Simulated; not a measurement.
Several starts with the same atoms were relaxed. Sn2Br2. Multiplicity 1 throughout.

The numbers are results of PBE0-D3(BJ)/def2-TZVP with def2 ECPs, restricted, not measurements.

|  | start | first stationary point | final structure | point group | ΔE (kcal/mol) |
|---|---|---|---|---|---|
| A | two intended bridges, planar ring | minimum | network as at the start; planar, 4 bonds (2 Br with 2 neighbours, 2 Sn with 2 neighbours) | D2h | 40.5 |
| B | two intended bridges, folded | minimum | three-dimensional, 5 bonds (2 Br with 2 neighbours, 2 Sn with 3 neighbours) | C2v | 0.0 |
| C | linear | saddle of order 1 or more (D∞h; mode on Sn/Br) | three-dimensional, 5 bonds (2 Br with 2 neighbours, 2 Sn with 3 neighbours) | C2v | 0.0 |
| D | trans-bent | first-order saddle (C2h; mode on Br/Sn) | three-dimensional, 5 bonds (2 Br with 2 neighbours, 2 Sn with 3 neighbours) | C2v | 0.0 |
| E | twisted | minimum | three-dimensional, 5 bonds (2 Br with 2 neighbours, 2 Sn with 3 neighbours) | C2v | 0.0 |
| F | both ligands on one centre, atom Sn1 | minimum | network as at the start; planar, 3 bonds (2 Br with 1 neighbour, 1 Sn with 1 neighbour, 1 Sn with 3 neighbours) | C2v | 37.7 |
| G | one intended bridge | first-order saddle (Cs; mode on Sn/Br) | three-dimensional, 5 bonds (2 Br with 2 neighbours, 2 Sn with 3 neighbours) | C2v | 0.0 |

A symmetric start tends to keep its symmetry and may stop on a saddle point; such points were followed down their imaginary modes. ΔE is the electronic energy of the final structure above the lowest one found. Bonds are judged by distance (1.2 times the sum of covalent radii, 1.32 for bridging hydrogen, 1.5 where pieces are held stiffly; atoms across a flat four-ring of two O, N, S or halogen bridges, and doubly bridged s-block atoms, are not joined). These are local relaxations, not a global search.
Spin–orbit coupling is left out, which matters for heavy atoms.
C: Runs at its linear first point give bends that are not degenerate, as for one component of a Π or Δ state.
